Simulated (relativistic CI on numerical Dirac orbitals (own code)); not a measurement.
**No: what numerical and physical settings do to a radial Dirac CI calculation**

Reference input:

```
atom No  Z=102  charge=0  electrons=102
nucleus A=259  rms_radius_fm=5.8989
hamiltonian dirac-coulomb  breit=on  qed=on  c_scale=1
orbitals kli  potential=per-configuration
slater_scale 1
correlation none
mixing on
grid step=0.0125 r_max=323.6
scf mixing=0.4 start=green max_iterations=150 tolerance=2e-08 node_fill=0.05
configurations
  [Rn] 5f14 7s2
end
```

Computed lowest total energy -36645.84599 Ha, 15 SCF steps. Runs with settings changed; * marks those that are bad on purpose (the QED terms keep the true α when c is scaled):

| Changed | Outcome | Lowest level | ΔE (Ha) | First excitation (cm⁻¹) | SCF steps | Message |
| --- | --- | --- | --- | --- | --- | --- |
| Breit term off | converged | 7s2 1S_0 | -55.2 |  | 15 |  |
| end of the grid at 485.4 bohr, start potential bare | converged | 7s2 1S_0 | -2.31e-08 |  | 41 |  |
| SCF tolerance 0.0001, speed of light × 1.25 | converged | 7s2 1S_0 | 1710 |  | 9 |  |
| iteration limit 20, end of the grid at 226.52 bohr | converged | 7s2 1S_0 | -2.91e-11 |  | 15 |  |
| iteration limit 2 * | not converged |  |  |  | 2 | SCF of 1s2 2s2 2p6 3s2 3p6 3d10 4s2 4p6 4d10 4f14 5s2 5p6 5d10 5f14 6s2 6p6 7s2 did not converge |
| nuclear radius 589.8924 fm * | converged | 7s2 1S_0 | 6860 |  | 12 |  |

With so few configurations and no correlation, terms lie too far apart (by 10 to 50 % near neutrality), their order can be wrong, and levels of other configurations are missing.
